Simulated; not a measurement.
All-electron atom: Am XXXVI in [Kr] 4d10 4f14 (the NIST ground configuration). Calculated with a radial shooting solver on a logarithmic mesh with Libxc functionals: scalar-relativistic Kohn-Sham, SCAN, spin-polarised, spherical densities, finite nucleus; meta-GGA in the generalised Kohn-Sham scheme; Fermi nuclear charge, rms radius 5.9048 fm.

Normalised radial functions P(r) = r R(r), r in bohr:

r,4s,4f
0.0006021,0.2374,0.0000
0.0008839,0.3036,0.0000
0.001308,0.3829,0.0000
0.001921,0.4678,0.0000
0.00282,0.5483,0.0000
0.00414,0.6007,0.0000
0.006127,0.5829,0.0001
0.008995,0.4376,0.0003
0.01321,0.1135,0.0013
0.01939,-0.3724,0.0050
0.02846,-0.8233,0.0184
0.04212,-0.8044,0.0638
0.06185,0.0368,0.1926
0.0908,1.1489,0.4973
0.1333,0.9464,1.0399
0.1973,-1.0258,1.6663
0.2896,-2.1827,1.8512
0.4252,-1.2679,1.3083
0.6243,-0.2493,0.4989
0.9239,-0.0114,0.0718
1.356,-0.0001,0.0026

4s: eigenvalue -2638.0 eV, 3 radial nodes at r = 0.0146, 0.0611, 0.164 bohr, <r> = 0.301 bohr, 90 % of the charge inside 0.429 bohr. 4f: eigenvalue -1485.1 eV, 0 radial nodes, <r> = 0.318 bohr, 90 % of the charge inside 0.485 bohr.

Empty levels of this run are not shown, since the potential may be unsettled where no density lies.

Timing: the run behind this took 0.19 s (wall time) on one thread (processor not recorded).
